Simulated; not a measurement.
Frontier orbitals of C₂H₇Al₂NO.

```xyz
13

Al   -0.968    0.472    2.358
N    -0.273   -0.671    1.073
C     0.129   -0.403   -0.141
Al    0.921   -0.967   -1.988
C     0.095    0.971   -0.741
O     0.603    0.801   -2.021
H    -1.113    1.990    1.992
H    -1.335   -0.260    3.702
H    -0.179   -1.654    1.314
H     2.451   -1.425   -1.870
H    -0.086   -1.898   -2.812
H     0.693    1.674   -0.129
H    -0.938    1.370   -0.736
```

The species carries charge 0 and has multiplicity 1. The bonds changed during the relaxation, so this is another structure than the one it started from. The structure was optimised at the PBE0-D4/def2-TZVP level. It is one conformer, not always the lowest. Basis def2-TZVPP.

| functional | HOMO (eV) | LUMO (eV) | gap (eV) |
| --- | --- | --- | --- |
| PBE | -5.29 | -3.77 | 1.52 |
| BLYP | -5.19 | -3.65 | 1.54 |
| PBE0 | -6.68 | -2.93 | 3.75 |
| r2SCANh | -6.13 | -3.23 | 2.90 |
| r2SCAN0 | -6.90 | -2.77 | 4.13 |
| HSE06 (plane-wave form) | -6.28 | -3.30 | 2.98 |
| ωB97X-V | -9.07 | -0.93 | 8.14 |
| ωB97M-V | -8.94 | -1.16 | 7.78 |

From PBE to PBE0 the HOMO moves by −1.39 eV and the LUMO by +0.85 eV, and with ωB97M-V by −3.65 and +2.61 eV, so the gap grows from 1.52 to 7.78 eV with exact exchange.

Wall times of runs on this molecule (13 atoms): PBE0-D4/def2-TZVPP single point, 2.8 s; wB97X-V/def2-TZVPP single point, 6 s; B97M-V/def2-TZVPP single point, 6.5 s; wB97M-V/def2-TZVPP single point, 8.5 s; PBE0-D4/def2-TZVP relaxation, 77 s; PBE0-D4/def2-TZVP vibrational analysis, 2.7 min. They ran on 4 threads of Intel Xeon 6975P-C. The hosts were shared, and the program was a development build.
